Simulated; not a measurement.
Stretching the Ga1–H2 bond in FGaH2 (SMILES [F][GaH2]) (multiplicity 1 held, fragments rigid). Energies count from the point at 1.556 Å.
Geometry at that point (charge 0, multiplicity 1):
```xyz
4

Ga    -0.153    -0.298     0.099
H      0.624    -1.058     1.213
H     -1.476    -0.603    -0.662
F      0.622     1.212    -0.403
```

R- and RO- levels are restricted; in cc, def2 and unpolarised 6-31G sets they are followed outwards from rest. U- levels take the lowest unrestricted solution at each point, which mixes spins at long bonds. Active spaces are followed from a long bond inwards. Curves can end on different states.

Correlated levels freeze the cores. Filled d and f shells under p-block atoms count as core.

Run with Gaussian orbitals. Each number belongs to the level named beside it.

| level | energy at R = 4.980 Å (eV) |
|---|---|
| R-MP2/cc-pVDZ | 4.736 |
| U-MP2/cc-pVDZ | ___ |
| U-SCS-MP2/cc-pVDZ | 3.445 |
| R-CCSD/cc-pVDZ | 3.793 |
| R-CCSD(T)/cc-pVDZ | 3.241 |
| U-CCSD(T)/cc-pVDZ | 3.465 |
| CASSCF(2,2)/cc-pVDZ | 3.221 |
| FIC-MRCISD on CASSCF(2,2)/cc-pVDZ | 3.475 |
| FIC-MRCISD+Q on CASSCF(2,2)/cc-pVDZ | 3.493 |

At this length restricted coupled cluster has broken down: R-CCSD ends too high and R-CCSD(T) falls below the U-CCSD(T) and MRCI values, which is a failure of these methods on a closed-shell reference and not the bond's true energy.

**Question.** What belongs in the gaps?

**Answer.** 
- U-MP2/cc-pVDZ, energy at R = 4.980 Å (eV): 3.333

Doubts at one or more of the structures used: a restricted determinant that unrestricted orbitals would lower (R-MP2/cc-pVDZ, R-CCSD/cc-pVDZ, R-CCSD(T)/cc-pVDZ); a spin-contaminated determinant (U-MP2/cc-pVDZ, U-SCS-MP2/cc-pVDZ, U-CCSD(T)/cc-pVDZ); other coupled-cluster roots lie near (R-CCSD/cc-pVDZ, R-CCSD(T)/cc-pVDZ); T1 above 0.05 (R-CCSD/cc-pVDZ, R-CCSD(T)/cc-pVDZ).
